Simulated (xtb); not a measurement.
A geometry relaxed with xtb 6.7.1 with GFN2-xTB, charge -1, multiplicity 3:

```xyz
4

O     -0.9622    -0.0238     0.3281
Al     0.6979     0.6916     0.2965
H     -1.5601    -0.2566    -0.3825
H      1.8244    -0.4111    -0.2421
```

Q: Write the SMILES and the bond lengths and angles.

A: `[OH][AlH-]`
Bonded distances (Å): O1–Al2 1.808, O1–H3 0.957, Al2–H4 1.666. Bond angles (°): Al2–O1–H3 131.0, O1–Al2–H4 111.4.
